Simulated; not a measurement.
Reactions of C2H5AlO (`[CH3][Al]1[CH2][O]1`).

Program: an electronic-structure code. Geometries: PBE0-D4/def2-TZVP. ΔE: electronic, gas phase. CBS: MP2 limit from def2 TZ/QZ plus the TZ coupled-cluster correction, frozen cores. This one scheme is used for every species. DFT in def2-TZVPP. B3LYP here is the variant with VWN-RPA as its local correlation; programs differ in this. One conformer a species, not always the lowest.

| reaction | CCSD(T)/CBS(def2) (eV) |
| --- | --- |
| `[CH3][Al]1[CH2][O]1` + `BN` → `N[BH][Al]1[CH2][O]1` + CH₄ | ? |
| `[CH3][Al]1[CH2][O]1` → `C=C[O][AlH2]` | -0.63 |
| `[CH3][Al]1[CH2][O]1` + CH₃OH → `C[O][Al]1[CH2][O]1` + CH₄ | ? |
| `[CH3][Al]1[CH2][O]1` + HCl → `[Cl][Al]1[CH2][O]1` + CH₄ | -1.55 |
| `[CH3][Al]1[CH2][O]1` + H–F → `[F][Al]1[CH2][O]1` + CH₄ | -1.69 |
| `[CH3][Al]1[CH2][O]1` + NH₃ → `[NH2][Al]1[CH2][O]1` + CH₄ | -0.82 |

Fill in the missing values. (Estimate.)

Computed: `[CH3][Al]1[CH2][O]1` + `BN` → `N[BH][Al]1[CH2][O]1` + CH₄: +0.16 eV; `[CH3][Al]1[CH2][O]1` + CH₃OH → `C[O][Al]1[CH2][O]1` + CH₄: -1.23 eV.

Largest T1 diagnostic: 0.017, for `N[BH][Al]1[CH2][O]1`.

Wall times of runs on species here (2 to 10 atoms): PBE0-D4/def2-TZVPP single point (13 runs), 0.15 to 4.6 s each on 2 to 4 threads; PBE0-D4/def2-TZVP vibrational analysis (12 runs), 1.2 s to 3.8 min each on 2 threads. They ran on various AMD EPYC and Arm Neoverse processors (where recorded). Some hosts were shared, and the program was a development build.
